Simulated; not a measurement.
Reactions of CH3BrF2Ge, SMILES `[CH3][Ge]([F])([F])[Br]`.

Isolated molecules relaxed with PBE0-D4/def2-TZVP; ΔE leaves out vibrations. CCSD(T)/CBS is the MP2 limit (def2-TZVPP, def2-QZVPP) plus CCSD(T) − MP2 in def2-TZVPP, frozen cores. This one scheme is used for every species, atoms too. DFT in def2-TZVPP. No spin–orbit coupling; open shells (•) take unrestricted orbitals. Spin–orbit coupling would lower the free atoms: a little for C, F; clearly for Br, Ge. For Br, Ge outer-core shells are correlated without core-valence functions, so the limit isn't a true one: a few kJ/mol of doubt a bond, and 10 to 20 or more in all where bonds break to atoms. Scalar relativity is left out up to krypton. Each species was taken in one conformer, which may not be the lowest.

| reaction | r2SCAN-D4 (kJ/mol) |
| --- | --- |
| `[CH3][Ge]([F])([F])[Br]` → `FBr` + `[CH3][Ge][F]` | 525 |
| `[CH3][Ge]([F])([F])[Br]` + H–F → `[CH3][Ge]([F])([F])[F]` + HBr | 8 |
| `[CH3][Ge]([F])([F])[Br]` + H₂O → `[CH3][Ge]([OH])([F])[F]` + HBr | 33 |
| `[CH3][Ge]([F])([F])[Br]` + H₂ → `[CH3][GeH]([F])[F]` + HBr | 72 |
| `[CH3][Ge]([F])([F])[Br]` → `[F][Ge][F]` + `CBr` | 193 |
| `[CH3][Ge]([F])([F])[Br]` → Br• + C• + 2 F• + Ge• + 3 H• | 2886 |
| `[CH3][Ge]([F])([F])[Br]` + HBr → `[F][Ge]([F])([Br])[Br]` + CH₄ | -67 |
| `[CH3][Ge]([F])([F])[Br]` + HCl → `[CH3][Ge]([F])([F])[Cl]` + HBr | 5 |
| `[CH3][Ge]([F])([F])[Br]` + HCl → `[F][Ge]([F])([Cl])[Br]` + CH₄ | -61 |

Q: Give the CCSD(T)/CBS values in the same order. (Best estimate.)

A: the program gave: 513, 13, 33, 65, 182, 2886, -59, 6, -51 kJ/mol.

Largest T1 diagnostic: 0.015, for `[F][Ge][F]`.

Wall-clock times of runs on species here (2 to 9 atoms): PBE0-D4/def2-TZVPP single point (17 runs), 0.05 to 7.5 s each; PBE0-D4/def2-TZVP vibrational analysis (17 runs), 0.15 s to 4.7 min each. They ran on 2 to 4 threads of various AMD EPYC and Arm Neoverse processors (where recorded). Some hosts were shared, and the program was a development build.
